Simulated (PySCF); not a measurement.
These 9 structures share the formula C6H11NSi2. Level of theory: PySCF, PBE0-D3(BJ)/def2-SVP geometry optimisation, gas phase. Energies are electronic, without zero-point or thermal terms, for one conformer each. No frequencies were run at this level. Point groups hold within 0.08 Å.

**Question.** Rank from lowest to highest electronic energy at this level (kJ/mol).
A. `[SiH3]N([SiH3])c1ccccc1`
B. `[NH2:1][SiH2:2][SiH2:3][c:4]1[cH:5][cH:6][cH:7][cH:8][cH:9]1` with H–N1–Si2–Si3 172° and -50°, N1–Si2–Si3–C4 39°, Si2–Si3–C4–C5 -79°
C. `[SiH3:1][NH:2][SiH2:3][c:4]1[cH:5][cH:6][cH:7][cH:8][cH:9]1` with Si1–N2–Si3–C4 -134°, N2–Si3–C4–C5 -151°
D. `[N:1]#[C:2]/[CH:3]=[CH:4]\[CH2:5][SiH2:6]/[CH:7]=[CH:8]/[SiH3:9]` with C3–C4–C5–Si6 -101°, C4–C5–Si6–C7 59°, C5–Si6–C7–C8 52°
E. `[N:1]#[C:2]/[CH:3]=[CH:4]/[CH2:5][SiH2:6]/[CH:7]=[CH:8]/[SiH3:9]` with C3–C4–C5–Si6 -95°, C4–C5–Si6–C7 66°, C5–Si6–C7–C8 -85°
F. `[SiH3:1][N:2]([SiH3:3])[C@@:4]12[C@@H:5]3[C@H:6]4[C@@H:7]3[C@@H:8]1[C@@H:9]24` with Si1–N2–C4–C5 88°
G. `[SiH3:1][SiH2:2][NH:3][c:4]1[cH:5][cH:6][cH:7][cH:8][cH:9]1` with Si1–Si2–N3–C4 61°, Si2–N3–C4–C5 -173°
H. `[cH:1]1[cH:2][cH:3][n:4]([CH:5]2[SiH2:6][CH2:7][SiH2:8]2)[cH:9]1` with C3–N4–C5–Si6 -57°, N4–C5–Si6–C7 150°, C5–Si6–C7–Si8 -21°, Si6–C7–Si8–C5 21°, N4–C5–Si8–C7 -150°
I. `[NH2:1][Si@@H:2]([SiH3:3])[c:4]1[cH:5][cH:6][cH:7][cH:8][cH:9]1` with H–N1–Si2–Si3 43° and -177°, N1–Si2–C4–C5 -31°

**Answer.** C (0.0), I (39.2), A (40.4), B (48.2), G (62.3), H (151.8), D (297.2), E (302.2), F (476.8).

As drawn, the lowest has an aromatic ring, an N–H bond and an Si–C bond, which the highest lacks; the highest has a three-membered ring and a four-membered ring, which the lowest lacks. Neighbours about 10 kJ/mol apart or less (N[Si@@H]([SiH3])c1ccccc1 and [SiH3]N([SiH3])c1ccccc1; [SiH3]N([SiH3])c1ccccc1 and N[SiH2][SiH2]c1ccccc1; N#C/C=C\C[SiH2]/C=C/[SiH3] and N#C/C=C/C[SiH2]/C=C/[SiH3]) can change places with a better method, another conformer or zero-point energy. N#C/C=C\C[SiH2]/C=C/[SiH3] and N#C/C=C/C[SiH2]/C=C/[SiH3] are stereoisomers, 5.0 kJ/mol apart in the conformers taken.

| SMILES | E (Eh) | E rel (kJ/mol) | dipole (D) | point group | A, B, C (MHz) |
| --- | --- | --- | --- | --- | --- |
| [SiH3]N[SiH2]c1ccccc1 | -868.07705 | 0.0 | 1.37 | C1 | 3207, 531.8, 467.1 |
| N[Si@@H]([SiH3])c1ccccc1 | -868.06210 | 39.2 | 1.48 | C1 | 2099, 659.2, 610.0 |
| [SiH3]N([SiH3])c1ccccc1 | -868.06167 | 40.4 | 0.07 | C2 | 2012, 836.7, 610.3 |
| N[SiH2][SiH2]c1ccccc1 | -868.05870 | 48.2 | 1.88 | C1 | 2113, 691.7, 620.4 |
| [SiH3][SiH2]Nc1ccccc1 | -868.05331 | 62.3 | 1.12 | C1 | 2353, 618.5, 545.7 |
| c1ccn(C2[SiH2]C[SiH2]2)c1 | -868.01922 | 151.8 | 2.68 | near Cs | 2723, 703.9, 659.3 |
| N#C/C=C\C[SiH2]/C=C/[SiH3] | -867.96386 | 297.2 | 3.67 | C1 | 1282, 845.4, 567.7 |
| N#C/C=C/C[SiH2]/C=C/[SiH3] | -867.96196 | 302.2 | 4.57 | C1 | 1002, 818.2, 477.5 |
| [SiH3]N([SiH3])[C@@]12[C@@H]3[C@H]4[C@@H]3[C@@H]1[C@H]42 | -867.89544 | 476.8 | 0.68 | – | 1988, 984.2, 765.7 |

**Question.** How do the relative energies change in single points at PBE0/pcSseg-1 (no added dispersion term) on the same geometries?

**Answer.** 
| SMILES | PBE0-D3(BJ)/def2-SVP (kJ/mol) | PBE0/pcSseg-1 (kJ/mol) | shift |
| --- | --- | --- | --- |
| [SiH3]N[SiH2]c1ccccc1 | 0.0 | 0.0 | 0.0 |
| N[Si@@H]([SiH3])c1ccccc1 | 39.2 | 38.3 | -0.9 |
| [SiH3]N([SiH3])c1ccccc1 | 40.4 | 51.6 | +11.2 |
| N[SiH2][SiH2]c1ccccc1 | 48.2 | 48.2 | 0.0 |
| [SiH3][SiH2]Nc1ccccc1 | 62.3 | 69.9 | +7.6 |
| c1ccn(C2[SiH2]C[SiH2]2)c1 | 151.8 | 159.1 | +7.3 |
| N#C/C=C\C[SiH2]/C=C/[SiH3] | 297.2 | 281.0 | -16.2 |
| N#C/C=C/C[SiH2]/C=C/[SiH3] | 302.2 | 282.3 | -19.9 |
| [SiH3]N([SiH3])[C@@]12[C@@H]3[C@H]4[C@@H]3[C@@H]1[C@H]42 | 476.8 | 494.6 | +17.8 |

Each column counts from its own lowest isomer. The lowest isomer stays, but the order above it changes; the largest shift is 19.9 kJ/mol.

Wall time of the runs with 20 atoms in the input: PBE0/pcSseg-1 NMR shielding (9 runs), 27 to 67 s each; PBE0-D3(BJ)/def2-SVP geometry optimisation (9 runs), 3.2 to 5.6 min each. They ran on one thread of various AMD EPYC and Arm Neoverse processors (where recorded). The times give a sense of scale, and aren't a controlled comparison. Some hosts were shared with other jobs.
